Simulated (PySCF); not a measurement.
An unknown shows these calculated signals:

1H NMR (400 MHz, computed): δ 6.38 (m, 1H), 5.18 (m, 1H), 4.26 (m, 1H), 4.24 (m, 1H), 4.20 (m, 1H), 3.92 (m, 1H), 3.63 (s, 3H), 2.25 (d, 1H).

13C{1H} NMR (computed): δ 110.5 (CH), 84.2 (C), 55.2 (CH3).

Gas phase, one computed conformer, fast rotation and ring inversion assumed for equivalent nuclei, non-relativistic Hamiltonian. GFN2-xTB geometry; PBE0/pcSseg-1 with gauge-including orbitals; PySCF.

δ = σ(ref) − σ, references computed at the same level: 1H, 13C against TMS.

Question: Which of these does the molecule contain: a heteroaromatic ring, a Si–H bond, a benzene ring, a C≡C triple bond, a tert-butyl group?

Answer: 
- A heteroaromatic ring: no.
- A Si–H bond: yes (δH 5.18 (m)).
- A benzene ring: no.
- A C≡C triple bond: yes (δC 110.5, 84.2; δH 2.25 (d)).
- A tert-butyl group: no.

The data belong to `C#C[Si@@H]1[SiH2][SiH2][Si@H]1OC`, C3H10OSi4; they needn't prove each group on their own.

Carbon signals by region: 1 in the sp2 and nitrile region (100–160 ppm), 2 at 50–100 ppm.

Shifts are as computed. Against solution values, carbons near 30 ppm lie about +3 ppm off and those near 130 ppm about +5 ppm. Of 1211 compounds with measured shifts, 218 miss one by over three times the rms of a fit or turn the order of signals round; such compounds aren't used in these exercises. No couplings were computed; multiplicities are counted from neighbouring protons, with m where these are inequivalent, close in shift, in a saturated or five-membered ring or joined by F or P, and br s for small geminal =CH2 splittings.

Timing: the PBE0/pcSseg-1 NMR shielding run behind this (18 atoms in its input) took 2.8 min (wall time) on one thread of Intel Xeon at 2.5 GHz, with a peak memory of 0.96 GiB. The host was shared with other jobs.
